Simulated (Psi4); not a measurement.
Psi4 was given this input for the dication of p-benzoquinone, run as a closed-shell singlet. The input tests neither the triplet nor the stability of the Hartree–Fock solution, so the energies may not be those of the ground state, and MP2 is unreliable if states lie close together:
```
memory 2 GB

molecule {
2 1
O     2.61718484    0.51914830   -0.01082416
C     1.42622774    0.28290845   -0.00589860
C     0.41173671    1.35470827    0.04155026
C    -0.89730690    1.09504462    0.04696421
C    -1.42622774   -0.28290845    0.00589860
O    -2.61718484   -0.51914830    0.01082416
C    -0.41173671   -1.35470827   -0.04155026
C     0.89730690   -1.09504462   -0.04696421
H     0.79604929    2.36494929    0.07169503
H    -1.63787548    1.88215271    0.08176126
H    -0.79604929   -2.36494929   -0.07169503
H     1.63787548   -1.88215271   -0.08176126
}

set {
  basis 6-31g
}

energy('mp2')
print_variables()
```

Question: Predict the number of basis functions from MP2/6-31G run with Psi4.

Answer: 80

Question: Estimate the total energy that MP2/6-31G returns for this input.

Answer: -379.0134 Eh

Question: What is the computed MP2 correlation energy (MP2/6-31G)?

Answer: -1.0272 Eh

Question: Estimate the nuclear repulsion energy that MP2/6-31G returns for this input.

Answer: 323.8259 Eh
